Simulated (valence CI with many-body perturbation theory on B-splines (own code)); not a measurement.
Results of a calculation; reference values are marked as such.
## Hyperfine factors and g values of Bh XXVI

Level of theory: valence CI with perturbative core correlation (CI+MBPT): four valence electrons over a frozen Dirac-Fock core [Xe] 4f14 5d10, radial functions for each j: 7 s, 7 p, 7 d, 7 f, 4 g, 2 h, with the one-electron correlation potential Σ1, the two-electron term Σ2, the three-electron term Σ3, Breit, model QED; selected CI, second order for the rest, scaled by the run's own slope (own B-spline code, finite nucleus).

No measured levels were compared; by estimate terms of the open shell hold to a few per cent of their energy, and close levels can change places; configurations with another count of f electrons can be misplaced by thousands of cm⁻¹. The start configuration was taken from a lighter ion of the sequence.

A/g_I is the dipole constant over the nuclear g factor μ/I (μ in nuclear magnetons, uniformly magnetised nucleus), B/Q the quadrupole constant per barn. Both hold the static response of the core; the bare values leave it out. Large factors of s and p1/2 electrons are usually good to 5 to 10 %; those of open d and f shells near neutrality can be off by tens of per cent, and small factors of p3/2, d and f electrons come from cancelling terms and can be off by a factor of two or in sign, in half-filled shells by more. B is blank for J = 1/2, where it vanishes, and for nearly pure S terms. Energies count from the lowest level. Levels with J = 0 are left out.

Levels are named by their leading jj configuration (3d3/2^4 stands for four electrons in 3d with j = 3/2), which in mixed levels can hold well under half, so a name can repeat and another be missing. Letters in brackets count levels of one name in rising energy.

| Level | E (cm⁻¹) | g | A/g_I (MHz) | A/g_I bare | B/Q (MHz/b) | B/Q bare |
| --- | --- | --- | --- | --- | --- | --- |
| (5f5/2^2 6s^2) J=4 | 0.0 | 0.839 | 3430 | 3760 | 5380 | 4220 |
| (5f5/2^3 6s) J=4 | 12589 | 0.664 | -122000 | -116000 | 954 | 789 |
| (5f5/2^2 6s^2) J=2 | 13523 | 0.771 | 3570 | 3470 | -3010 | -2310 |
| (5f5/2^3 6s) J=5 | 23723 | 0.942 | 109000 | 104000 | 723 | 588 |
| (5f5/2^3 6s) J=1 | 38699 | 0.351 | -309000 | -294000 | -175 | -145 |
| (5f5/2^3 6s) J=2 [a] | 43414 | 1.158 | 275000 | 261000 | 863 | 618 |
| (5f5/2 5f7/2 6s^2) J=5 | 45916 | 1.031 | 2650 | 3140 | 6660 | 4890 |
| (5f5/2^3 6s) J=2 [b] | 52605 | 0.536 | -184000 | -175000 | -897 | -679 |
| (5f5/2 5f7/2 6s^2) J=4 | 53827 | 1.068 | 2570 | 3190 | 969 | 571 |
| (5f5/2 5f7/2 6s^2) J=3 | 53901 | 1.081 | 2430 | 2950 | -1850 | -1530 |
| (5f5/2^2 5f7/2 6s) J=6 [a] | 58015 | 1.070 | 83300 | 79700 | 2170 | 1470 |
| (5f5/2^3 6s) J=3 | 59113 | 1.051 | 181000 | 172000 | 1030 | 788 |
| (5f5/2^2 5f7/2 6s) J=5 [a] | 61776 | 0.952 | -42600 | -39900 | 1060 | 675 |
| (5f5/2 5f7/2 6s^2) J=6 | 70705 | 1.083 | 2460 | 3200 | 11300 | 8210 |
| (5f5/2^4) J=4 | 71664 | 0.735 | 5620 | 4360 | -3730 | -2760 |
| (5f5/2^2 5f7/2 6s) J=4 [a] | 72067 | 0.973 | -60200 | -56200 | -2460 | -1940 |
| (5f5/2 5f7/2 6s^2) J=2 | 73365 | 1.168 | 2100 | 2730 | -2900 | -2330 |
| (5f5/2^2 5f7/2 6s) J=2 [a] | 74486 | 1.381 | 147000 | 141000 | -2600 | -2100 |
| (5f5/2^2 5f7/2 6s) J=3 [a] | 75425 | 1.098 | 61200 | 58900 | -4140 | -3190 |
| (5f5/2^2 5f7/2 6s) J=5 [b] | 77348 | 1.062 | 88300 | 84500 | -1410 | -1080 |
| (5f5/2^2 5f7/2 6s) J=7 [a] | 77546 | 1.115 | 75900 | 72900 | 5250 | 3640 |
| (5f5/2 5f7/2 6s^2) J=1 | 82822 | 1.499 | 742 | 1450 | 2230 | 1640 |
| (5f5/2^2 5f7/2 6s) J=1 [a] | 85518 | 1.015 | -211000 | -199000 | -2070 | -1530 |
| (5f5/2^2 5f7/2 6s) J=6 [b] | 85673 | 0.935 | -65300 | -61300 | 6010 | 4370 |
| (5f5/2^2 5f7/2 6s) J=4 [b] | 85976 | 1.155 | 107000 | 103000 | -1360 | -1180 |
| (5f5/2^2 5f7/2 6s) J=2 [b] | 87221 | 1.122 | 30300 | 29700 | -575 | -420 |
| (5f5/2^2 5f7/2 6s) J=3 [b] | 89508 | 1.010 | 21300 | 20800 | 149 | 112 |
| (5f5/2^2 5f7/2 6s) J=4 [c] | 89567 | 1.103 | 109000 | 104000 | 558 | 396 |
| (5f5/2^4) J=2 | 90498 | 0.863 | 4520 | 4500 | 3560 | 2740 |
| (5f5/2^2 5f7/2 6s) J=8 | 90805 | 1.136 | 81000 | 78000 | 8650 | 6060 |
| (5f5/2^2 5f7/2 6s) J=3 [c] | 95096 | 1.067 | -1690 | -763 | 481 | 264 |
| (5f5/2^2 5f7/2 6s) J=2 [c] | 98618 | 1.145 | 78400 | 75400 | -269 | -209 |
| (5f5/2^2 5f7/2 6s) J=7 [b] | 98821 | 0.959 | -62400 | -58500 | 10400 | 7530 |
| (5f5/2^2 5f7/2 6s) J=1 [b] | 100380 | 1.310 | -2470 | -537 | -1170 | -919 |
| (5f5/2^2 5f7/2 6s) J=5 [c] | 100750 | 1.133 | 30100 | 29600 | 4820 | 3260 |
| (5f5/2^2 5f7/2 6s) J=6 [c] | 100920 | 1.152 | 101000 | 96900 | 3290 | 2130 |
| (5f7/2^2 6s^2) J=4 | 103430 | 1.136 | 2230 | 2740 | -686 | -486 |
| (5f7/2^2 6s^2) J=6 | 104630 | 1.079 | 2420 | 2720 | 11000 | 8120 |

Time and hardware: the run behind this took 8.8 min (wall time) on one thread of Intel Xeon at 2.3 GHz. The host was shared, so the time is rough.
